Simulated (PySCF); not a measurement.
**Identify the compound**

The spectra below were simulated for a compound C₇H₆F₂.

1H NMR (300 MHz, computed): δ 7.93 (m, 2H), 7.81 (m, 1H), 7.80 (m, 2H), 6.79 (m, 1H).

13C{1H} NMR (computed): δ 142.4, 136.5, 134.2, 133.0, 122.8.

[PySCF 2.14: shielding tensors at PBE0/pcSseg-1 (GIAO); structure optimised with GFN2-xTB; non-relativistic; one computed conformer; one averaged value for each set of equivalent atoms; gas phase]

Referencing at the same level of theory: TMS for 1H (σref 31.72), 13C (σref 186.93).

Question: What is the structure?

Answer: 
The formula gives 4 degrees of unsaturation (1 ring in the answer). 5 carbon signals for 7 carbons: some carbons are equivalent by symmetry or fast rotation. Carbon types of the structure: 1 × C, 6 × CH, which accounts for all hydrogens. δC 142.4: substituted aromatic carbon. δC 136.5, 134.2, 133.0: aromatic CH; the aromatic region. δC 122.8: sp3 CH bonded to 2 F, on an aromatic ring; 2 electronegative neighbours deshield it. δH 7.93, 7.81, 7.80: hydrogen on an aromatic CH; aromatic region. δH 6.79: hydrogen on an sp3 CH bonded to 2 F, on an aromatic ring; its carbon carries F, hence the downfield position.

Structure: SMILES FC(F)c1ccccc1.

The data come from this structure; uniqueness wasn't tested.

Splittings by 19F in the carbon and heteronuclear signals aren't shown, as no couplings were computed. Shifts are as computed. Against solution values, carbons near 30 ppm lie about +3 ppm off and those near 130 ppm about +5 ppm. Of 1211 compounds with measured shifts, 218 miss one by over three times the rms of a fit or turn the order of signals round; such compounds aren't used in these exercises. No couplings were computed; multiplicities are counted from neighbouring protons, with m where these are inequivalent, close in shift, in a saturated or five-membered ring or joined by F or P, and br s for small geminal =CH2 splittings.

Run time: the PBE0/pcSseg-1 NMR shielding run behind this (15 atoms in its input) needed 25 s (wall time) on one thread (processor not recorded).
